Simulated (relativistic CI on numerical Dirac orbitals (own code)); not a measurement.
Computed by Dirac-Coulomb-Breit CI, KLI orbitals optimised for each configuration, a model potential for QED, unscaled Slater integrals (own radial code, finite nucleus).

Configuration list (outside the closed core [Ar] 3d10): 4s²4p⁶4d³, 4s²4p⁶4d²4f, 4s²4p⁵4d⁴, 4s²4p⁵4d³4f, 4s4p⁶4d⁴, 4s4p⁶4d³4f, 4s²4p⁶4d4f5s, 4s²4p⁶4d²5s, 4s²4p⁶4d²5p, 4s²4p⁵4d³5s, 4s²4p⁶4d²5f, 4p⁶4d⁴4f, 4s²4p⁶4d5s5p, 4s4p⁶4d²4f5s, 4s²4p⁶4d²6s, 4s²4p⁶4d²6p, 4s²4p⁶4d²6f, 4s²4p⁶4d²7p, 4s²4p⁶4d4f², 4s²4p⁶4f³, 4s²4p⁵4d4f³, 4s4p⁶4d4f³, 4s²4p⁶4f²5s, 4p⁶4d⁵, 4p⁵4d⁶, 4p⁵4d⁵4f, 4s²4p⁶4d5s², 4s²4p⁶4f5s², 4s²4p⁵4d4f5s², 4s4p⁶4d4f5s². Double excitations out of closed p, d and f shells are left out; levels of such configurations are missing from the list, as are those of other unlisted configurations, and high levels can miss mixing partners. These lack a partner that the ground configuration has and come out too high: 4s²4p⁶4d²5p, 4s²4p⁵4d³5s, 4s²4p⁶4d²5f, 4s²4p⁶4d²6s, 4s²4p⁶4d²6p.

At this charge energies of transitions that change n are usually good to better than 1 %, and those within a shell (Δn = 0) to a few per cent.

Outline of the computed level scheme of Sg LXVIII. Lowest level of each configuration: 4s²4p⁶4d³ ²D3/2 at 0.000 eV; 4s²4p⁵4d⁴ ²P°3/2 at 291.830 eV; 4s²4p⁶4d²4f ⁴H°7/2 at 448.445 eV.

Some strong electric-dipole decays among the lowest 45 levels: 4s²4p⁶4d²4f ²P°3/2 → 4s²4p⁶4d³ ²D3/2 (5.5e+12 s⁻¹); 4s²4p⁶4d²4f ²P°1/2 → 4s²4p⁶4d³ ²D3/2 (3.8e+12 s⁻¹); 4s²4p⁶4d²4f ⁴D°3/2 → 4s²4p⁶4d³ ²D3/2 (2.8e+12 s⁻¹); 4s²4p⁵4d⁴ ⁴D°1/2 → 4s²4p⁶4d³ ²D3/2 (1.1e+12 s⁻¹); 4s²4p⁵4d⁴ ²D°3/2 → 4s²4p⁶4d³ ²D3/2 (7.5e+11 s⁻¹); 4s²4p⁵4d⁴ ²F°5/2 → 4s²4p⁶4d³ ²D3/2 (5.1e+11 s⁻¹); 4s²4p⁶4d²4f ⁴F°5/2 → 4s²4p⁶4d³ ²D3/2 (3.5e+11 s⁻¹); 4s²4p⁶4d²4f ⁴I°11/2 → 4s²4p⁶4d³ ²H9/2 (2.0e+11 s⁻¹).

LS names give the leading component of a level, which can be under half, so a name can repeat, a term be missing and a line seem to break the LS rules.

Cost: the calculation behind this took 9 s (wall time) on one thread of Intel Xeon 6975P-C (Granite Rapids). The host was shared with other jobs, which can slow a run.
